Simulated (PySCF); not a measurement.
# Ionisation energy of Bk⁷¹⁺ by level of theory

Bk⁷¹⁺ [Ar] 3d8 (3F) → Bk⁷²⁺ [Ar] 3d7 (4F), as a difference of total energies. All numbers are calculated (PySCF 2.14, the spin-free X2C one-electron Hamiltonian (Gaussian nucleus), in an uncontracted even-tempered set (17 s from 23 bohr⁻², ratio 2.5; 13 p from 30 bohr⁻², ratio 2.5; 7 d from 30 bohr⁻², ratio 2.5; 4 f from 120 bohr⁻², ratio 2.7; 3 g from 180 bohr⁻², ratio 2.7)). Correlated levels: outer shells: [Ne] frozen; virtual orbitals above 40 to 60 times the deepest correlated orbital energy dropped. The calculations carry no spin-orbit coupling.

| method | ionisation energy (eV) |
| --- | --- |
| UHF | 8958.6 |
| LDA | 8956.8 |
| PBE | 8957.3 |
| PBE0 | 8958.2 |
| r2SCAN | 8960.5 |
| BP86 | 8958.2 |
| TPSS | 8954.8 |
| MP2 (outer shells) | 8960.1 |
| SCS-MP2 (outer shells) | 8960.0 |

Spin-orbit coupling is strong in these open shells (close to jj coupling). The scalar numbers leave it out and a first-order estimate fails, so it can dominate the gap to the real levels.

Breit and QED terms and the two-electron picture change are absent.

For comparison: 8850 ± 60 eV (theoretical estimate listed by NIST; NIST Atomic Spectra Database, ionization energies).
